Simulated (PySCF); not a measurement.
Computed structure and properties of Ra(CN)2

System: Ra(CN)2 (singlet); start: displaced along the imaginary mode (C2v). Method: PySCF 2.14.0, RKS BP86, Ra CRENBL with ECP78, C def2-SVP, N def2-SVP; non-relativistic Hamiltonian with scalar-relativistic core potentials where named; density fitting; no spin-orbit coupling.

Input of the relaxation:

```python
mol = gto.M(atom='''
Ra    -0.00846     0.02263     0.00000
C      0.08758    -0.23416     2.81969
N     -0.00675     0.01804     4.00296
C      0.08758    -0.23416    -2.81969
N     -0.00675     0.01804    -4.00296''',
    basis={'Ra': 'CRENBL', 'C': 'def2-SVP', 'N': 'def2-SVP'},
    ecp={'Ra': 'CRENBL'},
    charge=0, spin=0)
mf = dft.RKS(mol, xc='B88,P86')
mf.grids.atom_grid = (50, 194)
mf = mf.density_fit()  # fitting sets: Ra AutoAux, C def2-universal-JKFIT, N def2-universal-JKFIT
mf.conv_tol = 1e-08; mf.max_cycle = 55
mf.kernel(dm0)  # dm0: converged density of the start geometry
# quasi-Newton relaxation in Cartesian coordinates to a largest gradient under 0.00045 Eh/bohr, steps kept in the point group
```

Run from Python with OMP_NUM_THREADS=2; the lines above give its settings. Where DIIS fails, smearing, a level shift and second-order steps follow.
It took 110 s on 2 threads of Arm Neoverse N1, on a shared host, from the converged density of the start.

Course of the relaxation:

```tsv
step	energy above end (eV)	largest force component within the symmetry (eV/Å)
0	0.3534	2.867
1	0.3361	3.187
2	0.2488	0.243
3	0.2354	0.199
4	0.2209	0.220
5	0.2050	0.250
6	0.1885	0.276
7	0.1720	0.293
22	0.0023	0.195
23	0.0016	0.177
24	0.0006	0.050
25	0.0005	0.216
26	0.0001	0.009
27	0.0000	0.009
```
(The steps between are left out.)

Relaxed geometry (C2v):

```xyz
5

Ra   -0.4242    1.1342    0.0000
C     0.0698   -0.1867    2.3402
N     0.2188   -0.5852    3.4436
C     0.0698   -0.1867   -2.3402
N     0.2188   -0.5852   -3.4436
```

| contact | Å |
| --- | --- |
| Ra1–C2 (CN) | 2.732 |
| Ra1–C4 (CN) | 2.732 |

On the finer grid (75, 302):

```yaml
HOMO: -6.38 eV
LUMO: -2.76 eV
Dipole_about_the_centre_of_mass: 9.91 D
Set_of_Mulliken_populations_of_Ra1_outside_the_core_potential: s 2.20, p 6.08, d 0.48
D3_BJ_dispersion_energy_not_in_the_energies: -0.202 eV
```

```tsv
atom	Mulliken (e)	Löwdin (e)	spin (e)
Ra1	1.23	0.94	0.00
C2	-0.49	-0.39	0.00
N3	-0.12	-0.09	0.00
C4	-0.49	-0.39	0.00
N5	-0.12	-0.09	0.00
```

No frequency check is given for this geometry.

Taking off one CN (charge -1, singlet; the rest: singlet) in vacuum, both parts rigid, costs 6.64 eV; the small basis without counterpoise inflates it. Most of it is the attraction of opposite charges; other ways to part are cheaper, and one spin state was tried for the rest.

Rigid scan of CN along the line from its metal:

(distance to C2 (Å), energy (eV)): (2.43, 0.388), (2.53, 0.154), (2.63, 0.035), (2.73, 0.000), (2.83, 0.028), (2.93, 0.101), (3.13, 0.335), (3.43, 0.781), (3.83, 1.384), (4.33, 2.017)

One start shape was tried, so this needn't be the lowest isomer.
